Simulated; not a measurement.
Results at the PBE0-D4/def2-TZVP geometry: HOMO–LUMO gap (B3LYP/def2-TZVPP) 5.66 eV; size of the dipole moment (ωB97M-V/def2-TZVPP) 2.63 D; LUMO energy (ωB97M-V/def2-TZVPP) 1.90 eV.

Each molecule was computed in one conformer, which needn't be the lowest.

Problem. Which molecule gave them?
A. `C/N=C\[Se]C`
B. `C[CH](Cl)[GeH2][F]`
C. `CC(=N)C[SeH]`
D. `C=C([SeH])CN`

Solution. D. The others give `C/N=C\[Se]C`: 5.89, 1.81, 1.89; `C[CH](Cl)[GeH2][F]`: 7.67, 0.75, 1.90; `CC(=N)C[SeH]`: 5.69, 2.74, 1.51.

B3LYP here is the variant with VWN-RPA as its local correlation; programs differ in this.

Wall time of a run on species here: PBE0-D4/def2-TZVP vibrational analysis, 2.9 min. It ran on 4 threads (processor not recorded). Development build of the program.
